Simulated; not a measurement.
U35+, 57 electrons, occupied as [Kr] 4d10 4f11. All-electron calculation, scalar-relativistic Kohn-Sham, PBE, spin-polarised, spherical densities, finite nucleus; open shells are filled with parallel spins first (spin-orbit coupling, left out, can overturn this in heavy ions); Fermi nuclear charge, rms radius 5.8571 fm. Program: a radial shooting solver on a logarithmic mesh with Libxc functionals.

Normalised radial functions P(r) = r R(r), r in bohr:

```
   r/bohr * 4f down (the largest magnitude, 1.83, reaches the edge; | marks zero)
 0.001745 *
 0.002254 *
 0.002911 *
 0.003761 *
 0.004858 *
 0.006326 *
 0.008171 *
  0.01056 *
  0.01363 *
  0.01761 *
  0.02275 *
  0.02939 |*
  0.03827 |*
  0.04943 |  *
  0.06386 |     *
  0.08249 |          *
   0.1066 |                  *
   0.1376 |                              *
   0.1792 |                                           *
   0.2315 |                                                    *
   0.2991 |                                                      *
   0.3863 |                                             *
    0.499 |                             *
   0.6446 |             *
   0.8394 |   *
    1.084 |*
    1.401 *
    1.809 *
```

4f down: eigenvalue -1455.3 eV, 0 radial nodes, <r> = 0.328 bohr, 90 % of the charge inside 0.497 bohr.

Timing: the run behind this needed 0.3 s on one thread (processor not recorded).
